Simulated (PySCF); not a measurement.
Run record: geometry optimisation, cis-Pd(CN)2(CNMe)2 (`C[N+]#[C-]->[Pd]([C]#N)([C]#N)<-[C-]#[N+]C`).

Computed with PBE0-D3(BJ)/def2-SVP geometry optimisation, gas phase, def2 core potentials past Kr (PySCF 2.14.0). Start geometry: GFN2-xTB. The input is one job of a driver script: a line of settings, then coordinates in Å.

Input:
```
{"job": {"xc": "PBE0", "basis": "def2-SVP", "d3": "d3bj", "grid": 1, "maxiter": 30, "shake": 0.03, "kind": "geom"}, "charge": 0, "multiplicity": 1}
Pd     0.640390     0.516300    -0.040530
C      2.516680     0.655730    -0.124160
N      3.618910     0.573760    -0.179480
C      0.686690     2.556600    -0.080120
N      0.444780     3.671950    -0.104250
C     -1.387500     0.859720     0.003500
N     -2.380670     1.367660     0.048720
C     -3.580830     2.057460     0.077960
H     -3.446000     3.132630     0.173490
H     -4.180470     1.736290     1.020590
H     -4.240060     1.779670    -0.765560
C      0.909110    -1.350860    -0.012700
N      1.358260    -2.345020    -0.042500
C      2.082340    -3.573640     0.028530
H      3.190340    -3.411010    -0.042810
H      1.830260    -4.146250    -0.826220
H      1.909230    -4.081580     0.925780
```

Output:
```
step   0  E = -578.17064291  max force = 0.209468
step   1  E = -578.21174773  max force = 0.026382
step   2  E = -578.21451644  max force = 0.017340
step   3  E = -578.21667390  max force = 0.009618
step   4  E = -578.21748628  max force = 0.006132
step   5  E = -578.21778266  max force = 0.003341
step   6  E = -578.21794578  max force = 0.002403
step   7  E = -578.21796834  max force = 0.001031
step   8  E = -578.21797121  max force = 0.000300
optimisation converged
```

Energies in Eh; «max force» is the largest Cartesian gradient component in Eh/bohr.

Task: Give the first gradient maximum in eV/Å.

Result: With 1 Eh/bohr = 51.422 eV/Å, 10.771 eV/Å.

Task: How much energy does the optimisation release, in eV?

Result: E(step 0) − E(last step) = 0.047328 Eh, which is 1.288 eV.

Summary of the converged run: final energy -578.21797 Eh after 8 steps; dipole 14.69 D.

Task: Give the final coordinates.

Result: 0.402 Å rms from the input after alignment:
```
atom  x, y, z in Å
Pd1    0.8516    0.8725   -0.0616
C2     2.8213    0.8984   -0.1536
N3     3.9799    0.8140   -0.2092
C4     0.8452    2.8442   -0.1084
N5     0.7475    4.0029   -0.1314
C6    -1.1229    1.0333    0.0219
N7    -2.2597    1.2647    0.0694
C8    -3.6093    1.6585    0.1264
H9    -3.6651    2.7561    0.1507
H10   -4.0799    1.2497    1.0316
H11   -4.1440    1.2865   -0.7588
C12    1.0483   -1.1001   -0.0214
N13    1.3040   -2.2324    0.0000
C14    1.7284   -3.5738    0.0219
H15    2.8251   -3.6070   -0.0456
H16    1.2945   -4.1166   -0.8295
H17    1.4066   -4.0516    0.9578
```

Task: How long does this job take on one thread of an AMD EPYC 7R43, shared host? And the peak memory of the process?

Result: About 3.9 min, with 0.95 GiB resident at the peak, the Python interpreter and its libraries included.
Labels such as C1 count atoms from 1, the log's own numbers from 0.
